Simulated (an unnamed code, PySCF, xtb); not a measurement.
Energy difference 3 R1 + R2 → P1, each structure at its B3LYP-D3(BJ)/def2-TZVP stationary point, reached from a drawn start (curvature not checked).
R1: H2O (SMILES O), charge 0, multiplicity 1.
R2: CH2O3 (SMILES O=C(O)O), charge 0, multiplicity 1.
P1, CH8O6 (SMILES O.O.O.O=C(O)O) (charge 0, multiplicity 1):
```xyz
15

O      0.954    -1.034    -1.608
C     -0.319    -0.892    -1.833
O     -1.105    -0.165    -1.240
O     -0.712    -1.675    -2.848
H      1.270    -0.449    -0.836
H     -1.659    -1.522    -2.967
O      0.409    -0.171     2.642
H     -0.233     0.435     2.224
H     -0.063    -0.988     2.829
O      1.816     0.419     0.344
H      1.338     1.262     0.339
H      1.547     0.028     1.203
O     -0.797     1.549     0.840
H     -0.979     0.964     0.070
H     -1.467     2.238     0.839
```

P less R. No zero-point or thermal terms. One arrangement of each flexible species, with no search for the lowest. No counterpoise correction.

Frozen-core correlation throughout.

Codes used: unnamed code; PySCF for the D3/D4 terms; xtb for the GFN methods. Each number belongs to the level named beside it.

| level | reaction energy (kJ/mol) |
|---|---|
| GFN2-xTB | -124.7 |
| PBE-D4/def2-TZVPPD | -141.8 |
| BLYP-D3(BJ)/def2-TZVPPD | -130.3 |
| r2SCAN-D3(BJ)/def2-TZVPPD | -141.7 |
| r2SCAN-D4/def2-TZVPPD | -141.2 |
| B3LYP-D3(BJ)/def2-TZVPPD | -134.9 |
| BHLYP-D3(BJ)/def2-TZVPPD | -135.9 |
| MP2/aug-cc-pVDZ | -132.8 |
| SCS-MP2/aug-cc-pVTZ | … |

Task: Some entries are withheld; supply them.

Result: 
- SCS-MP2/aug-cc-pVTZ, reaction energy (kJ/mol): -118.7
